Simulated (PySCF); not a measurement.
PySCF 2.14.0 with density-fitted response routines calculation with σ from GIAO-PBE0/pcSseg-1 and geometry from GFN2-xTB; in vacuum, fast rotation and ring inversion assumed for equivalent nuclei, a single conformation, no relativistic terms.

Scale: 1H and 13C against TMS (reference shieldings calculated alike). Shifts are as computed. Against solution values, carbons near 30 ppm lie about +3 ppm off and those near 130 ppm about +5 ppm (rms about the fit 2.1 ppm; single classes can miss by 10 ppm). Of 1328 compounds with measured shifts, 309 miss one by over three times the rms of a fit or turn the order of signals round; such compounds aren't used in these exercises. Signals without a measured value on file couldn't be tested in this way; 1H shifts scatter by 0.2 ppm about their fit, and single ones miss by 0.5 ppm. OH and NH positions are gas-phase values without hydrogen bonding to other molecules.

Question: Order these molecules by the shift of their most shielded carbon, lowest δ first.
A. Cc1ccc(N[SiH3])o1
B. CN[Si@H]1C[C@@H](C)C1
C. COc1ccn([SiH3])c1

Answer: A (16.2 ppm, methyl carbon on an aromatic ring), B (24.1 ppm, sp3 CH in a ring), C (57.8 ppm, methyl carbon bonded to O).

Question: How many 13C and 1H signals does each give (equivalence by symmetry and fast rotation, but not about amide C–N or C=N bonds)? `C/C=C\[SiH2]N(C)C`, `COc1ccn([SiH3])c1`, `Cc1ccc(N[SiH3])o1`, `CN[Si@H]1C[C@@H](C)C1`

Answer: C/C=C\[SiH2]N(C)C: 4 C, 5 H; COc1ccn([SiH3])c1: 5 C, 5 H; Cc1ccc(N[SiH3])o1: 5 C, 5 H; CN[Si@H]1C[C@@H](C)C1: 4 C, 7 H.

Run times: 4 timed runs behind this (PBE0/pcSseg-1 NMR shielding; inputs of 17 to 20 atoms) took 32 s to 1.8 min of wall time each, on one thread of Arm Neoverse V1 or Intel Xeon at 2.5 GHz (where recorded). Some hosts were shared, so the times are rough.
